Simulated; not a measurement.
`CO[SiH2]BO` + `B[CH2][AlH2]` → `B[SiH2]BO` + `CO[CH2][AlH2]`  (redistribution)

Program: an electronic-structure code. Geometries: PBE0-D4/def2-TZVP. ΔE: electronic, gas phase. CBS: MP2 limit from def2 TZ/QZ plus the TZ coupled-cluster correction, frozen cores. DFT in def2-TZVPP. B3LYP here is the variant with VWN-RPA as its local correlation; programs differ in this. Each species was taken in one conformer, which may not be the lowest.

`CO[SiH2]BO`:

Z-matrix (Å, degrees):
```
C
O 1 1.408
H 1 1.096 2 111.3
H 1 1.091 2 108.6 3 -119.4
H 1 1.096 2 111.3 3 121.2
Si 2 1.663 1 123.8 3 -61.0
B 6 2.026 2 99.8 1 -180.0
H 6 1.495 2 109.9 1 58.3
H 6 1.495 2 109.9 1 -58.3
O 7 1.348 6 115.1 2 0.0
H 7 1.199 6 127.9 2 -180.0
H 10 0.967 7 111.6 6 -0.0
```

`B[CH2][AlH2]`:

Cartesian coordinates in Å:
```
B 0.764 1.058 -0.502
C 0.720 -0.222 0.297
Al -1.190 -0.753 0.216
H 0.921 1.033 -1.692
H 0.545 2.116 0.021
H 0.880 -0.135 1.377
H 1.212 -1.095 -0.141
H -1.674 -1.730 -0.932
H -2.178 -0.271 1.356
```

`B[SiH2]BO`:

Z-matrix (Å, degrees):
```
Si
B 1 2.046
B 1 1.995 2 104.5
H 1 1.491 2 108.8 3 120.8
H 1 1.496 2 108.9 3 -120.9
O 2 1.349 1 122.6 3 105.7
H 2 1.199 1 121.7 3 -73.5
H 3 1.196 1 121.2 2 -90.9
H 3 1.196 1 120.9 2 83.9
H 6 0.962 2 114.2 1 1.3
```

`CO[CH2][AlH2]`:

Z-matrix (Å, degrees):
```
C
O 1 1.401
H 1 1.099 2 111.4
H 1 1.091 2 107.8 3 119.6
H 1 1.100 2 111.4 3 -120.8
C 2 1.411 1 112.8 3 60.4
Al 6 1.971 2 111.2 1 -180.0
H 6 1.106 2 110.7 1 -57.6
H 6 1.106 2 110.7 1 57.7
H 7 1.585 6 122.0 2 0.1
H 7 1.591 6 117.2 2 -179.9
```

```json
{"level": "PBE-D4", "ΔE (kJ/mol)": "231.6", "difference from CCSD(T)/CBS": "-21.1"}
{"level": "r2SCAN-D4", "ΔE (kJ/mol)": "248.1", "difference from CCSD(T)/CBS": "-4.6"}
{"level": "PBE0-D4", "ΔE (kJ/mol)": "240.2", "difference from CCSD(T)/CBS": "-12.5"}
{"level": "B3LYP-D4", "ΔE (kJ/mol)": "246.2", "difference from CCSD(T)/CBS": "-6.5"}
{"level": "ωB97X-V", "ΔE (kJ/mol)": "244.3", "difference from CCSD(T)/CBS": "-8.4"}
{"level": "PBE", "ΔE (kJ/mol)": "230.0", "difference from CCSD(T)/CBS": "-22.7"}
{"level": "r2SCAN", "ΔE (kJ/mol)": "247.8", "difference from CCSD(T)/CBS": "-4.9"}
{"level": "PBE0", "ΔE (kJ/mol)": "238.9", "difference from CCSD(T)/CBS": "-13.8"}
{"level": "B3LYP", "ΔE (kJ/mol)": "243.6", "difference from CCSD(T)/CBS": "-9.1"}
{"level": "HF/def2-TZVPP", "ΔE (kJ/mol)": "250.0", "difference from CCSD(T)/CBS": "-2.7"}
{"level": "MP2/def2-TZVPP", "ΔE (kJ/mol)": "265.0", "difference from CCSD(T)/CBS": "12.3"}
{"level": "SCS-MP2/def2-TZVPP", "ΔE (kJ/mol)": "258.5", "difference from CCSD(T)/CBS": "5.8"}
{"level": "CCSD/def2-TZVPP", "ΔE (kJ/mol)": "249.4", "difference from CCSD(T)/CBS": "-3.3"}
{"level": "HF/def2-QZVPP", "ΔE (kJ/mol)": "251.2", "difference from CCSD(T)/CBS": "-1.5"}
{"level": "MP2/def2-QZVPP", "ΔE (kJ/mol)": "267.4", "difference from CCSD(T)/CBS": "14.7"}
{"level": "SCS-MP2/def2-QZVPP", "ΔE (kJ/mol)": "260.7", "difference from CCSD(T)/CBS": "8.0"}
{"level": "CCSD(T)/CBS", "ΔE (kJ/mol)": "252.7", "difference from CCSD(T)/CBS": "0"}
```

Largest T1 diagnostic among the species: 0.016.

From PBE to PBE0 (25 % exact exchange), in def2-TZVPP and without D4, ΔE moves by +8.9 kJ/mol.

CCSD(T)/CBS has its own doubt, a few kJ/mol and more with outer-core shells, so smaller differences from it don't rank the levels.

Wall times of runs on species here (9 to 12 atoms): PBE-D4/def2-TZVPP single point (4 runs), 1.9 to 3.4 s each; B3LYP-D4/def2-TZVPP single point (4 runs), 2.7 to 6.5 s each; r2SCAN-D4/def2-TZVPP single point (4 runs), 3.2 to 7.5 s each; MP2/def2-QZVPP single point (4 runs), 12 to 30 s each; PBE0-D4/def2-TZVP relaxation (4 runs), 31 to 39 s each; CCSD(T)/def2-TZVPP single point (4 runs), 22 s to 7.8 min each. They ran on 2 to 4 threads of various Arm Neoverse and Intel Xeon processors. The hosts were shared with other jobs. The program was a development build.
